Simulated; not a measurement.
Species: hydroxy(trimethoxy)silane, C3H10O4Si (charge 0, singlet). SMILES: CO[Si](OC)(O)OC
Structure (B3LYP-D3(BJ)/def2-TZVP minimum search):
```xyz
18

C      0.6237     2.1234     1.4500
O     -0.3047     1.4258     0.6319
Si     0.0508     0.1283    -0.2827
O      1.0024     0.4475    -1.5758
O     -1.3558    -0.4583    -0.8586
C     -2.5043    -0.7094    -0.0593
O      0.8735    -0.9057     0.6699
C      1.5134    -2.0897     0.2152
H      0.0768     2.8870     2.0027
H      1.3917     2.6096     0.8423
H      1.1071     1.4461     2.1574
H      0.5728     0.7890    -2.3636
H     -3.2974    -1.0681    -0.7147
H     -2.8374     0.2019     0.4422
H     -2.2975    -1.4730     0.6956
H      2.2211    -1.8692    -0.5869
H      0.7810    -2.8154    -0.1491
H      2.0513    -2.5254     1.0568
```
Charge 0, spin multiplicity 1.

Computed values are from the program. Cores are frozen in the correlated levels unless marked. UHF or UKS for open shells. Spin-orbit coupling is left out. No relativistic terms. Basis-set limits of correlation are two-point, X^-3; Hartree-Fock from the larger set. [CCSD(T)-MP2]/basis is that difference in the basis named.

Problem. What is the dipole moment at CCSD(T)/aug-cc-pV(D+d)Z?

Solution. 0.35 D.

Problem. What is the T1 diagnostic at CCSD/aug-cc-pV(T+d)Z?

Solution. 0.012.

Problem. What is the total energy at RI-MP2/CBS(aug-cc-pV(T+d)Z,aug-cc-pV(Q+d)Z)+[CCSD(T)-MP2]/aug-cc-pV(T+d)Z?

Solution. -710.1253 Eh.

Problem. What is the atomisation energy De at RI-MP2/CBS(aug-cc-pV(T+d)Z,aug-cc-pV(Q+d)Z)+[CCSD(T)-MP2]/aug-cc-pV(T+d)Z?

Solution. 1748.6 kcal/mol.
